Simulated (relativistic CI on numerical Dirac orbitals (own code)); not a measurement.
## Line list: Electric-dipole lines, Lv⁸⁰⁺

Computed by Dirac-Coulomb-Breit CI, orbitals from a KLI potential per configuration, model QED (radiative potential, 1s self-energy scaled to tabulated hydrogen-like ionisation energies up to Z = 110 and extrapolated), unscaled Slater integrals (own radial code, finite nucleus).

Configuration list (outside the closed core [Ar] 3d10): 4s2 4p6, 4s2 4p5 4d, 4s2 4p5 4f, 4s 4p6 4d, 4s 4p6 4f, 4s2 4p5 5s, 4p6 4d2, 4p5 4d3, 4p5 4d2 4f, 4p5 4d2 5s, 4p6 4f2, 4p5 4d 4f2, 4p5 4f3, 4p5 4f2 5s. Double excitations out of closed p, d and f shells are left out; levels of such configurations are missing from the list, as are those of other unlisted configurations, and high levels can miss mixing partners.

| λ vac (nm) | Lower | Upper | A (s⁻¹) | gf | Branching (%) |
| --- | --- | --- | --- | --- | --- |
| 0.59868 | 4s2 4p6 1S_0 [1] | 4s2 4p5 5s 1P°_1 [29] | 6.88e+13 | 1.11e+00 | 99.9 |
| 0.82284 | 4s2 4p6 1S_0 [1] | 4s2 4p5 4d 3D°_1 [19] | 7.08e+13 | 2.16e+00 | 100.0 |
| 0.87349 | 4s2 4p5 4d 1D°_2 [7] | 4s 4p6 4d 1D_2 [25] | 3.22e+13 | 1.84e+00 | 39.9 |
| 0.87837 | 4s2 4p5 4d 3F°_3 [4] | 4s 4p6 4d 3D_2 [23] | 5.61e+13 | 3.25e+00 | 68.7 |
| 0.87867 | 4s2 4p5 4f 1F_3 [15] | 4s 4p6 4f 1F°_3 [35] | 2.98e+13 | 2.41e+00 | 36.6 |
| 0.87942 | 4s2 4p5 4f 3G_4 [11] | 4s 4p6 4f 3F°_3 [33] | 5.27e+13 | 4.28e+00 | 63.1 |
| 0.87956 | 4s2 4p5 4d 3D°_3 [8] | 4s 4p6 4d 1D_2 [25] | 2.50e+13 | 1.45e+00 | 31.1 |
| 0.87958 | 4s2 4p5 4f 3G_5 [14] | 4s 4p6 4f 3F°_4 [34] | 5.07e+13 | 5.30e+00 | 61.7 |
| 0.87998 | 4s2 4p5 4d 3F°_4 [6] | 4s 4p6 4d 3D_3 [24] | 5.05e+13 | 4.10e+00 | 63.4 |
| 0.88026 | 4s2 4p5 4d 3D°_2 [5] | 4s 4p6 4d 3D_2 [23] | 2.07e+13 | 1.20e+00 | 25.3 |
| 0.88183 | 4s2 4p5 4d 3P°_1 [3] | 4s 4p6 4d 3D_1 [22] | 3.48e+13 | 1.22e+00 | 41.7 |
| 0.88289 | 4s2 4p5 4f 1D_2 [17] | 4s 4p6 4f 1F°_3 [35] | 2.75e+13 | 2.25e+00 | 33.9 |
| 0.88326 | 4s2 4p5 4f 3D_2 [12] | 4s 4p6 4f 3F°_2 [32] | 2.96e+13 | 1.73e+00 | 36.4 |
| 0.88488 | 4s2 4p5 4d 3D°_2 [5] | 4s 4p6 4d 3D_1 [22] | 3.34e+13 | 1.18e+00 | 40.1 |
| 0.88772 | 4s2 4p5 4f 3F_4 [16] | 4s 4p6 4f 3F°_4 [34] | 2.27e+13 | 2.41e+00 | 27.6 |
| 0.88923 | 4s2 4p5 4d 3D°_3 [8] | 4s 4p6 4d 3D_3 [24] | 2.21e+13 | 1.83e+00 | 27.7 |
| 2.1960 | 4s2 4p5 4d 3F°_3 [4] | 4s2 4p5 4f 3G_4 [11] | 2.54e+12 | 1.65e+00 | 97.9 |
| 2.2157 | 4s2 4p6 1S_0 [1] | 4s2 4p5 4d 1P°_1 [9] | 7.24e+12 | 1.60e+00 | 100.0 |
| 2.2330 | 4p6 4d2 1G_4 [42] | 4p5 4d3 1G°_4 [104] | 7.31e+12 | 4.92e+00 | n/a |
| 2.8541 | 4s2 4p5 4d 3F°_4 [6] | 4s2 4p5 4f 3G_5 [14] | 1.26e+12 | 1.69e+00 | 100.0 |

Terms are leading LS components. Brackets give the number of a level in order of energy, since labels repeat. The list gives strong lines, with weight on those to low levels, without lines whose two gauges differ by over a factor of 2.5, among the lowest 200 of 1737 levels, so that lines to higher ones, which can be the strongest, are missing. Levels whose partners in the same complex of configurations lie outside the list can be far off, and so can their lines. Rates are taken at the computed energies, electric ones in the length gauge.

At this charge energies of transitions that change n are usually good to better than 1 %, and those within a shell (Δn = 0) to a few per cent.

LS names give the leading component of a level, which can be under half, so a name can repeat, a term be missing and a line seem to break the LS rules.

Run time: the run behind this needed 1.5 s of wall time on one thread of Intel Xeon Platinum 8375C (Ice Lake). The host was shared, so the time is rough.
